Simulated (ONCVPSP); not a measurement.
## LDA (Perdew-Wang 92) ONCV dataset for silicon (Si), scalar-relativistic all-electron reference.

| Item | Value |
| --- | --- |
| Element | silicon (Si) |
| Generator | ONCVPSP 4.0.1 |
| Type | optimised norm-conserving Vanderbilt (ONCV) |
| Functional | LDA (Perdew-Wang 92) |
| Relativity | scalar-relativistic |
| Frozen core | [Ne] |
| Valence charge | 4 |
| Reference configuration | 3s1.75 3p2.25 |
| Partial waves | 3s: rc 1.30 bohr, ncon 4, nbas 8, qcut 5.7 1/bohr, 2 projectors, debl 2 Ha; 3p: rc 2.15 bohr, ncon 4, nbas 7, qcut 4.3 1/bohr, 2 projectors, debl 2.4 Ha |
| Local potential | polynomial inside 1.05 bohr (lpopt 5, dvloc0 6 Ha) |
| Core correction | none |

All-electron outer shells of the reference configuration (LDA (PZ), scalar-relativistic, ld1.x):

```tsv
shell	level (eV)	outermost node (bohr)	outermost maximum (bohr)
2s	-139.15	0.15	0.45
2p	-96.01	–	0.39
3s	-11.08	0.72	1.77
3p	-4.32	0.72	2.14
```

Q: Is a potential produced?

A: No. ONCVPSP 4.0.1 stopped with "optimize: ERROR ps0norm > uunorm, code will stop": the continuity conditions at rc already need more norm inside rc than the all-electron wave has, so norm conservation cannot be met. It happened in the s channel.

The ONCVPSP run behind this lasted 0.21 s of wall time on one thread (processor not recorded).
